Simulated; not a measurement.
All-electron atom: Lv VI in [Rn] 5f14 6d10 7p(1/2: 1, 3/2: 0) (not the ground configuration).

All-electron calculation, Dirac Kohn-Sham, PBE, spin-unpolarised, spherical densities, finite nucleus; Fermi nuclear charge, rms radius 6.12 fm (estimated from 0.836 A^(1/3) + 0.57 fm). Program: a radial shooting solver on a logarithmic mesh with Libxc functionals.

Energy parts (hartree):
part                        energy
total                  -52233.3677
kinetic                 77901.6794
electron-nucleus      -147502.6083
Hartree                 18122.7539
exchange-correlation     -755.1927

Orbitals (lengths in bohr, moments of r in powers of bohr; <r^-3> diverges for s and p1/2):
orbital,occ.,eigenvalue (hartree),<r>,<r^-3>,<1/r>
1s1/2,2,-7755.384,0.009155,-,204.4
2s1/2,2,-1606.069,0.03748,-,55.60
2p1/2,2,-1571.999,0.02864,-,57.02
2p3/2,4,-1082.550,0.04281,85120,30.00
3s1/2,2,-435.6332,0.1000,-,19.22
3p1/2,2,-417.5243,0.09192,-,19.46
3p3/2,4,-298.4348,0.1172,23560,12.29
3d3/2,4,-268.6886,0.09964,4280,12.19
3d5/2,6,-249.3410,0.1063,2751,11.21
4s1/2,2,-128.3101,0.2148,-,8.117
4p1/2,2,-119.1020,0.2096,-,8.097
4p3/2,4,-84.76508,0.2552,7029,5.672
4d3/2,4,-70.17274,0.2462,1258,5.504
4d5/2,6,-64.86250,0.2579,777.1,5.154
4f5/2,6,-45.77003,0.2368,213.9,4.946
4f7/2,8,-44.18936,0.2423,192.1,4.816
5s1/2,2,-36.11567,0.4225,-,3.752
5p1/2,2,-31.86946,0.4271,-,3.668
5p3/2,4,-21.78192,0.5145,2061,2.730
5d3/2,4,-15.52677,0.5395,337.7,2.532
5d5/2,6,-14.13737,0.5644,204.2,2.388
6s1/2,2,-8.86861,0.8441,-,1.702
6p1/2,2,-7.24412,0.8894,-,1.600
5f5/2,6,-6.66875,0.6341,43.84,2.046
5f7/2,8,-6.35485,0.6488,38.75,1.993
6p3/2,4,-4.92832,1.101,447.4,1.204
6d3/2,4,-2.96914,1.317,54.77,0.9866
6d5/2,6,-2.74930,1.391,31.94,0.9266
7p1/2,1,-2.07830,2.005,-,0.6518
7p3/2,0,-1.65458,2.441,85.03,0.5200

The highest occupied level is 7p1/2 at -56.553 eV. Summed over all electrons, <r^2> = 48.67 bohr^2, which gives a Langevin (diamagnetic) susceptibility term of -38.5 x 10^-6 cm^3/mol. The electron density at the nucleus is 5.051e+07 e/bohr^3.

Run time: the calculation behind this took 0.29 s of wall time on one thread (processor not recorded).
